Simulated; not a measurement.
Frontier orbitals of C2H5FInN.

```xyz
10

C     0.179   -1.281   -0.429
C    -0.477   -0.163    0.287
F    -1.626    0.184   -0.290
N    -0.137    0.492    1.301
In   -0.132    3.099    0.429
H    -0.515   -2.117   -0.535
H     0.444   -0.935   -1.432
H     1.078   -1.608    0.089
H     0.745    0.161    1.678
H     0.441    2.167   -1.098
```

Charge 0, multiplicity 1. Correlated methods include outer-core shells of In, which these sets cover unevenly. In: def2 effective core potential. The bonds changed during the relaxation, so this is another structure than the one it started from. The geometry is a stationary point of PBE0-D4/def2-TZVP. Basis def2-TZVPP.

```
functional  HOMO (eV)  LUMO (eV)
   r2SCAN0      -5.26      -1.13
```

**Question.** Give HOMO and LUMO (eV) with LDA (SPW92), PBE, revPBE, BLYP, r2SCAN, B97M-V, PBE0, B3LYP, r2SCANh, HSE06 (plane-wave form), BHLYP, CAM-B3LYP, LC-ωPBE, ωB97X-V, ωB97M-V, HF. (Estimate.)

**Answer.** The calculation gave: 
```tsv
functional	HOMO	LUMO
LDA (SPW92)	-4.38	-2.23
PBE	-4.22	-1.98
revPBE	-4.17	-1.88
BLYP	-4.14	-1.92
r2SCAN	-4.43	-1.78
B97M-V	-4.36	-1.94
PBE0	-5.11	-1.24
B3LYP	-5.00	-1.49
r2SCANh	-4.76	-1.51
HSE06 (plane-wave form)	-4.72	-1.60
BHLYP	-5.92	-0.60
CAM-B3LYP	-6.31	-0.43
LC-ωPBE	-7.42	0.58
ωB97X-V	-7.18	0.47
ωB97M-V	-7.11	0.21
HF	-6.98	1.02
```

B3LYP here is the variant with VWN-RPA as its local correlation; programs differ in this. LC-ωPBE has ω = 0.4 bohr⁻¹. Positive LUMOs are unbound and depend on the basis.

Wall times of runs on this molecule (10 atoms): LC-wPBE/def2-TZVPP single point, 2.7 s; PBE0-D4/def2-TZVPP single point, 3.1 s; wB97X-V/def2-TZVPP single point, 8 s; wB97M-V/def2-TZVPP single point, 13 s; PBE0-D4/def2-TZVP relaxation, 62 s; PBE0-D4/def2-TZVP vibrational analysis, 2.5 min. They ran on 4 threads of Arm Neoverse V1. The hosts were shared with other jobs. The program was a development build.
